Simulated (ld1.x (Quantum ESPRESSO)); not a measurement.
**Fm TM semilocal: all-electron and pseudo phase curves**

fermium (Fm), norm-conserving Troullier–Martins (semilocal form), made with ld1.x (Quantum ESPRESSO) 7.5 (Wu–Cohen, scalar-relativistic). Core [Xe] 4f14 5d10 6s2, reference 5f12 6p6 6d0 7s2 7p0. Waves: 6p (bound): rc 2.10 bohr; 6d (bound, empty): rc 2.75 bohr; 5f (bound): rc 0.95 bohr; 7s (bound): rc 2.55 bohr. Local part: the s channel. Core correction: none.

The phase is arctan(r·u′/u) with u = r·R(r), unwrapped; energies in Ry, scanned from -4 to 5 Ry. A pole is an energy at which the radial function vanishes at the test radius. The pseudo phase is shifted by a multiple of π to meet the all-electron one at the reference energy, and phase errors are pseudo minus all-electron; the curves can meet again beyond the range given. Levels narrower than the energy grid can be missing from the lists of poles.

```csv
channel,radius (bohr),reference energy (Ry),"poles, all-electron","poles, pseudo",unbroken range about the reference energy with phases within 0.05 rad,phase error 1 Ry above the reference energy (rad)
s,3.01,-0.30,1.90,"1.44, 4.27",below 1.3,-0.030
p,3.01,-1.83,"-1.69, 3.81","-1.69, 3.31",below 0.4,-0.003
d,3.01,-0.04,0.92,0.91,below 2.5,-0.003
f,3.01,-0.37,"-0.32, 3.86","-0.32, 3.86",the whole range,+0.000
```

Phases in the s channel:

```tsv
E (Ry)	all-electron	pseudo
-4.00	1.400	1.384
-3.52	1.378	1.369
-3.04	1.356	1.348
-2.56	1.328	1.321
-2.08	1.289	1.282
-1.60	1.227	1.220
-1.12	1.112	1.106
-0.64	0.828	0.824
-0.16	-0.132	-0.134
0.32	-1.082	-1.104
0.80	-1.367	-1.399
1.28	-1.486	-1.535
1.76	-1.555	-1.643
2.24	-1.605	-1.822
2.72	-1.649	-3.354
3.20	-1.695	-4.496
3.68	-1.752	-4.637
4.16	-1.839	-4.701
4.64	-2.011	-4.748
```

Time and hardware: the run behind this took 4 s (wall time) on one thread (processor not recorded).
